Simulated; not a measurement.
All-electron atom: Am I in [Rn] 5f7 7s2 (the NIST ground configuration). All-electron calculation, scalar-relativistic Kohn-Sham, r2SCAN, spin-polarised, spherical densities, finite nucleus; open shells are filled with parallel spins first (spin-orbit coupling, left out, can overturn this in heavy ions); meta-GGA in the generalised Kohn-Sham scheme; Fermi nuclear charge, rms radius 5.9048 fm. Program: a radial shooting solver on a logarithmic mesh with Libxc functionals.

Normalised radial functions P(r) = r R(r), r in bohr:

| r | 6s up | 6s down | 6p up |
|---|---|---|---|
| 0.002269 | 0.1146 | 0.1113 | 0.0089 |
| 0.00315 | 0.1290 | 0.1253 | 0.0148 |
| 0.004339 | 0.1370 | 0.1330 | 0.0240 |
| 0.006023 | 0.1328 | 0.1290 | 0.0388 |
| 0.008294 | 0.1089 | 0.1057 | 0.0601 |
| 0.01151 | 0.0560 | 0.0544 | 0.0903 |
| 0.01586 | -0.0251 | -0.0244 | 0.1256 |
| 0.02184 | -0.1221 | -0.1186 | 0.1576 |
| 0.03031 | -0.1965 | -0.1908 | 0.1653 |
| 0.04174 | -0.1801 | -0.1749 | 0.1175 |
| 0.05795 | -0.0246 | -0.0239 | -0.0080 |
| 0.0798 | 0.1994 | 0.1937 | -0.1651 |
| 0.1108 | 0.2767 | 0.2687 | -0.2254 |
| 0.1526 | 0.0166 | 0.0159 | -0.0538 |
| 0.2118 | -0.3581 | -0.3479 | 0.2491 |
| 0.2916 | -0.2578 | -0.2499 | 0.2782 |
| 0.4049 | 0.3446 | 0.3354 | -0.1376 |
| 0.5575 | 0.5434 | 0.5251 | -0.4765 |
| 0.774 | -0.1487 | -0.1512 | -0.1620 |
| 1.066 | -0.9094 | -0.8898 | 0.5338 |
| 1.48 | -0.9494 | -0.9456 | 0.8994 |
| 2.038 | -0.5047 | -0.5274 | 0.7127 |
| 2.829 | -0.1417 | -0.1600 | 0.3320 |
| 3.895 | -0.0210 | -0.0264 | 0.0963 |
| 5.407 | -0.0014 | -0.0021 | 0.0155 |
| 7.447 | 0.0000 | -0.0001 | 0.0014 |
| 10.34 | 0.0000 | 0.0000 | 0.0000 |
| 14.24 | 0.0000 | 0.0000 | 0.0000 |

6s up: eigenvalue -53.460 eV, 5 radial nodes at r = 0.0145, 0.0601, 0.155, 0.339, 0.734 bohr, <r> = 1.39 bohr, 90 % of the charge inside 1.97 bohr. 6s down: eigenvalue -48.928 eV, 5 radial nodes at r = 0.0145, 0.0601, 0.155, 0.339, 0.733 bohr, <r> = 1.41 bohr, 90 % of the charge inside 2.02 bohr. 6p up: eigenvalue -24.758 eV, 4 radial nodes at r = 0.0570, 0.162, 0.371, 0.836 bohr, <r> = 1.73 bohr, 90 % of the charge inside 2.50 bohr.

Timing: the calculation behind this took 5.7 s (wall time) on one thread (processor not recorded).
